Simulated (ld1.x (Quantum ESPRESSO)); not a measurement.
# Building the ultrasoft potential for thulium (PBE, scalar-relativistic).

- Element: thulium (Tm)
- Generator: ld1.x (Quantum ESPRESSO) 7.5
- Type: ultrasoft
- Functional: PBE
- Relativity: scalar-relativistic
- Frozen core: [Kr] 4d10 4f12
- Valence charge: 11
- Reference configuration: 5s2 5p6 5d1 6s2 6p0
- Partial waves: 5s (bound): rcut 1.55, rcutus 1.60 bohr; 6s (bound): rcut 1.55, rcutus 1.60 bohr; 5p (bound): rcut 1.90, rcutus 2.10 bohr; 6p (bound, empty): rcut 1.90, rcutus 2.10 bohr; 5d (bound): rcut 2.90, rcutus 3.45 bohr; 5d channel at 3.4 Ry: rcut 2.90, rcutus 3.45 bohr; 5f channel at 0.05 Ry: rcut 2.95, rcutus 3.15 bohr; 5f channel at 0.4 Ry: rcut 2.95, rcutus 3.15 bohr
- Local potential: all-electron potential smoothed inside 3.05 bohr (lloc = -2)
- Core correction: none
- Augmentation charge: built from norm-conserving waves at rcut, not smoothed further

All-electron outer shells of the reference configuration (PBE, scalar-relativistic, ld1.x):

```tsv
shell	level (eV)	outermost node (bohr)	outermost maximum (bohr)
4d	-178.99	0.24	0.50
5s	-57.66	0.59	1.08
5p	-30.39	0.63	1.24
4f	-9.57	–	0.49
6s	-4.49	1.46	3.17
5d	-1.97	0.71	1.87
6p	-1.34	1.78	4.39
```

What the tests gave:

```json
{
  "Configuration tests": "test run stopped at test 2 of 7 (negative rho)",
  "Lowest eigenvalue of the overlap operator": "0.21 (s channel)"
}
```

A Bessel basis up to 400 Ry misses an occupied level by 0.26 Ry, so cutoffs and ghosts were not judged. The potential misses its own reference levels by up to 1.5 eV, so it is not fit for use.

Generation and tests took about 1.6 s on one core of a shared server CPU.
